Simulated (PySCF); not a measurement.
Ho(CH3)3: from a saddle point downhill

PySCF 2.14.0, RKS B3LYP, Ho lcecp-1-SVP with ECP56, C def2-SVP, H def2-SVP; non-relativistic Hamiltonian with scalar-relativistic core potentials where named; density fitting; no spin-orbit coupling. Relaxed within the symmetry of its start, the geometry (C3h) is

```xyz
13

Ho    0.0000    0.0000    0.0000
C     2.3963   -0.0110    0.0000
H     2.8271    0.5131   -0.8792
H     2.8271    0.5131    0.8792
H     2.8469   -1.0241    0.0000
C    -1.1886    2.0807    0.0000
H    -1.8579    2.1918   -0.8792
H    -1.8579    2.1918    0.8792
H    -0.5366    2.9775    0.0000
C    -1.2076   -2.0697    0.0000
H    -0.9692   -2.7049   -0.8792
H    -0.9692   -2.7049    0.8792
H    -2.3103   -1.9534    0.0000
```

and its lowest harmonic modes are -75, -45, -45, -38, 97, 97 cm⁻¹ (negative: unstable). It was moved along the lowest mode and relaxed again, within the group C3 that the move left.

Task: Where does it end, and how much lower?

Result: In C3, 0.119 eV lower, after 17 steps:
```xyz
13

Ho    0.0000    0.0000    0.8014
C     2.2134   -0.0051   -0.0430
H     2.2881    0.6789   -0.9123
H     2.9823    0.3372    0.6809
H     2.5358   -1.0036   -0.3969
C    -1.1023    1.9194   -0.0430
H    -1.7320    1.6421   -0.9123
H    -1.7832    2.4142    0.6809
H    -0.3988    2.6978   -0.3969
C    -1.1111   -1.9144   -0.0430
H    -0.5561   -2.3210   -0.9123
H    -1.1992   -2.7514    0.6809
H    -2.1370   -1.6943   -0.3969
```

Task: How do the contacts change?

Result: 
```json
{"contact": "Ho1–C2 (CH3)", "saddle (Å)": "2.396", "end (Å)": "2.369"}
{"contact": "Ho1–C6 (CH3)", "saddle (Å)": "2.396", "end (Å)": "2.369"}
{"contact": "Ho1–C10 (CH3)", "saddle (Å)": "2.396", "end (Å)": "2.369"}
```


Task: Is the end a minimum?

Result: Yes, as far as the noise of the softest modes lets one tell (those above −25 cm⁻¹ count as noise); lowest modes 11, 11, 19, 83, 110, 110 cm⁻¹.

An lcecp potential fixes the number of 4f electrons, so in runs with it no electron can move into or out of that shell.

State: singlet in the valence, with the 4f electrons in the core potential.

Run times: 4 timed runs behind this (inputs of 13 atoms) needed 44 s to 2.6 min of wall time each, on 2 threads of Arm Neoverse V1. The hosts were shared, so the times are rough.
